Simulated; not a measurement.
Species: Pt IV. Configuration: [Kr] 4d10 4f14 5s1 5p6 5d8 (not the ground configuration). All-electron calculation, scalar-relativistic Kohn-Sham, PBE, spin-polarised, spherical densities, point nucleus; open shells are filled with parallel spins first (spin-orbit coupling, left out, can overturn this in heavy ions). Program: a radial shooting solver on a logarithmic mesh with Libxc functionals.

Radial electron density D(r) = 4 pi r^2 rho(r):

```
   r/bohr * D(r) (the largest magnitude, 146, reaches the edge; | marks zero)
 0.001736 |       *
 0.002005 |         *
 0.002315 |           *
 0.002653 |             *
 0.003064 |                *
 0.003538 |                   *
 0.004054 |                      *
 0.004681 |                         *
 0.005407 |                             *
 0.006244 |                                *
 0.007154 |                                   *
 0.008262 |                                     *
 0.009541 |                                       *
  0.01102 |                                        *
  0.01262 |                                       *
  0.01458 |                                      *
  0.01684 |                                     *
  0.01945 |                                    *
  0.02228 |                                   *
  0.02573 |                                    *
  0.02971 |                                       *
  0.03404 |                                           *
  0.03932 |                                                *
   0.0454 |                                                    *
  0.05244 |                                                      *
  0.06008 |                                                     *
  0.06938 |                                                 *
  0.08013 |                                            *
  0.09254 |                                          *
    0.106 |                                           *
   0.1224 |                                               *
   0.1414 |                                                  *
    0.162 |                                                 *
   0.1871 |                                          *
   0.2161 |                                 *
   0.2495 |                           *
   0.2859 |                           *
   0.3302 |                              *
   0.3813 |                                *
   0.4404 |                              *
   0.5045 |                        *
   0.5827 |                 *
   0.6729 |           *
   0.7771 |        *
   0.8903 |       *
    1.028 |      *
    1.188 |     *
    1.361 |   *
    1.571 |  *
    1.815 | *
    2.096 |*
    2.401 *
    2.773 *
    3.202 *
    3.698 *
    4.237 *
    4.893 *
```

D(r) has 4 maxima, at r = 0.0115, 0.0529, 0.147, 0.384 bohr, and minima at 0.0221, 0.0948, 0.272 bohr, inside which lie 1.88, 11.03, 30.06 electrons.

The calculation behind this took 0.3 s of wall time on one thread of Arm Neoverse V2. The host was shared with other jobs, which can slow a run.
